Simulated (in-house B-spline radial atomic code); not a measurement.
Successive ionisation energies of hassium; each step leads to the configuration of the next row (after the last: [Ne] 3s1). NIST's values go from ground level to ground level; the uncertainty of those that are theory runs from under 0.1 % in few-electron ions to several per cent in heavy many-electron ones. Computed with a radial B-spline atomic code at the basis-set limit: non-relativistic Hartree-Fock, average of the configuration, point nuclei.

This level leaves out relativity, spin-orbit splitting included, which matters for heavy ions.

```csv
ion,configuration,ionisation energy (eV),tabulated value (eV),tabulated kind,computed minus tabulated (eV),highest orbital,largest mean radius (bohr)
Hs90+,[Ne] 3s2 3p6,13695.4,14200,tabulated theory,-505,3p,0.13448
Hs91+,[Ne] 3s2 3p5,?,?,tabulated theory,?,?,?
Hs92+,[Ne] 3s2 3p4,14064.5,14600,tabulated theory,-535,3p,0.13383
Hs93+,[Ne] 3s2 3p3,14250.4,14800,tabulated theory,-550,3p,0.13351
Hs94+,[Ne] 3s2 3p2,?,?,tabulated theory,?,?,?
Hs95+,[Ne] 3s2 3p1,14624.6,17700,tabulated theory,-3075,3p,0.13287
Hs96+,[Ne] 3s2,14980.1,18200,tabulated theory,-3220,3s,0.13256
```

**Question.** Fill in the row of Hs91+.

**Answer.** ionisation energy (eV): 13879.5; tabulated value (eV): 14400; computed minus tabulated (eV): -520; highest orbital: 3p; largest mean radius (bohr): 0.13416.

**Question.** Fill in the row of Hs94+.

**Answer.** ionisation energy (eV): 14437.1; tabulated value (eV): 17500; computed minus tabulated (eV): -3063; highest orbital: 3p; largest mean radius (bohr): 0.13319.

Cost: 8 timed runs behind this took 0.02 to 0.07 s of wall time each (median 0.04 s), on one thread (processor not recorded).
